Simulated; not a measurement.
Harmonic frequencies (cm⁻¹) at PBE0-D4/def2-TZVP from the program: 91, 170, 222, 230, 331, 401, 427, 453, 556, 575, 747, 784, 858, 915, 1332, 1934, 2957, 3145.

Question: Which molecule is it?
A. `FC1([SiH3])BO1`
B. `C#COC=N`
C. `[F][Al]1[CH2][SiH]1Cl`
D. `F[Si]1(Cl)[CH2][AlH]1`

Answer: D.

Wall-clock times of runs on species here: PBE0-D4/def2-TZVP vibrational analysis (4 runs), 70 s to 3.3 min each. They ran on 2 threads of various AMD EPYC and Arm Neoverse processors. Shared hosts; development build.
